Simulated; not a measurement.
An input meant for the cluster Sn5H7²⁺ (charge 2, doublet).

```yaml
crystal:
  periodic: [false, false, false]
  atoms:
    - {symbol: Sn, position_ang: [0.791384, 0.171394, -1.071598]}
    - {symbol: Sn, position_ang: [-1.832952, 0.852466, -1.927457]}
    - {symbol: Sn, position_ang: [0.241154, -2.179033, 0.809239]}
    - {symbol: Sn, position_ang: [1.725946, 1.001652, 1.395399]}
    - {symbol: Sn, position_ang: [0.180032, -0.399606, 3.487319]}
    - {symbol: H, position_ang: [-1.806998, 0.896433, -3.643497]}
    - {symbol: H, position_ang: [-0.882046, -0.958529, 1.904577]}
    - {symbol: H, position_ang: [-2.873236, -0.379270, -1.320609]}
    - {symbol: H, position_ang: [3.410023, 0.504875, 1.478987]}
    - {symbol: H, position_ang: [1.942705, -0.187483, -2.317506]}
    - {symbol: H, position_ang: [1.290153, -1.694715, 2.412856]}
    - {symbol: H, position_ang: [-2.186175, 2.371825, -1.207701]}
basis:
  gaussian: {orbitals: def2-SVP, final_grid: {core_spheres: 20, valence_spheres: 16, degree: 47}}
total_charge: 2
magnetization: {spin_polarized: true, initial_magnetization: 1}
hamiltonian: {xc: {name: wPBEh}}
accuracy: high
smearing: {width: 0.1}
output: {forces: true}
```

```sh
$ dft run in.yaml --threads 4 --pin off --events-out ev --progress --plain --max-ram 4787MiB
```

It prints (some lines left out):

```
Error: YAML parse error: error: line 22 column 1: unknown field `smearing`, expected one of crystal, accuracy, basis, kpoints, hamiltonian, magnetization, projection, total_charge, correlation, batch, efield, external_charges, scf, relax, neb, saddle, md, ramp, phonons, dielectric, real_time, elastic, magnetic_configurations, gw, evaluate, workflow, output, checkpoint, execution
20 | hamiltonian: {xc: {name: wPBEh}}
21 | accuracy: high
22 | smearing: {width: 0.1}
23 | output: {forces: true}
```

Problem. What is wrong with this run?

Solution. The input holds a key that doesn't belong there. The program refused the input.

Cost: the run behind this (12 atoms in its input) lasted 0.05 s of wall time on 4 threads of Arm Neoverse V2. The host was shared with other jobs. The program was a development build.
